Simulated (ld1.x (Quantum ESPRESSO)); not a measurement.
## Building the PAW potential for bromine (PBE, scalar-relativistic).

Input for ld1.x (Quantum ESPRESSO) 7.5:

```
&input
   title='Br', zed=35., rel=1, dft='PBE', iswitch=3,
   config='[Ar] 3d10 4s2 4p4',
   nld=3, rlderiv=1.90, eminld=-8.0, emaxld=5.0, deld=0.04
 /
 &inputp
   pseudotype=3, lpaw=.true., tm=.true., lloc=-1, rcloc=1.40,
   nlcc=.true., rcore=1.15,
   which_augfun='PSQ', rmatch_augfun_nc=.true.,
   file_pseudopw='Br.UPF', file_wfcaegen='ae.wfc', file_wfcncgen='nc.wfc', file_beta='beta', file_chi='chi', file_wfcusgen='us.wfc'
 /
6
4S  1  0   2.00   0.00  1.45  1.55  0.0
4S  1  0   0.00   2.85  1.45  1.55  0.0
4P  2  1   4.00   0.00  1.40  1.75  0.0
4P  2  1   0.00   1.25  1.40  1.75  0.0
3D  3  2  10.00   0.00  0.95  1.10  0.0
3D  3  2   0.00  -5.40  0.95  1.10  0.0
 &test
   configts(1)='3d10 4s2 4p4'
 /
```

Command:

```bash
ld1.x < Br.in > Br.out
```

Output (shortened: banner, matrices, multipoles, cross overlaps and the repeated all-electron block are left out):

```
[... start of the log left out ...]
     s(2P/2P) =  1.000000  <r> =   0.1654  <r2> =    0.0335  r(max) =   0.1280
     s(3S/3S) =  1.000000  <r> =   0.5514  <r2> =    0.3497  r(max) =   0.4817
     s(3P/3P) =  1.000000  <r> =   0.5640  <r2> =    0.3727  r(max) =   0.4817
     s(3D/3D) =  1.000000  <r> =   0.5899  <r2> =    0.4315  r(max) =   0.4305
     s(4S/4S) =  1.000000  <r> =   1.6337  <r2> =    3.0460  r(max) =   1.4115
     s(4P/4P) =  1.000000  <r> =   1.9618  <r2> =    4.4581  r(max) =   1.6196

     ------------------------ End of All-electron run ------------------------

     --------------------- Generating PAW atomic setup --------------------

      Generating local potential from pseudized AE potential:
      Matching radius rcloc =   1.4000

      Local pseudo, rcloc= 1.411 Estimated cut-off energy=    11.99 Ry

      Computing core charge for nlcc:

       r > 1.16 : true rho core
       r < 1.16 : rho core = a sin(br)/r    a=   2.00  b=   2.42

      Integrated core pseudo-charge :   1.13
      Wfc-us  4S rcutus= 1.560  Estimated cut-off energy=    19.00 Ry
      Wfc-us  4S rcutus= 1.560  Estimated cut-off energy=    31.35 Ry
      Wfc-us  4P rcutus= 1.768  Estimated cut-off energy=    24.37 Ry
      Wfc-us  4P rcutus= 1.768  Estimated cut-off energy=    31.31 Ry
      Wfc-us  3D rcutus= 1.099  Estimated cut-off energy=    99.42 Ry
      Wfc-us  3D rcutus= 1.099  Estimated cut-off energy=   104.86 Ry
      l=   2 integral=    0.000003325 r(ikk)     1.502532381

 %%%%%%%%%%%%%%%%%%%%%%%%%%%%%%%%%%%%%%%%%%%%%%%%%%%%%%%%%%%%%%%%%%%%%%%%%%%%%%
     Error in routine compute_chi (1):
     chi too large beyond r_c
 %%%%%%%%%%%%%%%%%%%%%%%%%%%%%%%%%%%%%%%%%%%%%%%%%%%%%%%%%%%%%%%%%%%%%%%%%%%%%%

     stopping ...
```

The run stopped because the function χ = (ε − T − V_loc)φ does not vanish beyond the cutoff radius.

The run took about 0.12 s on one core of a shared server CPU.
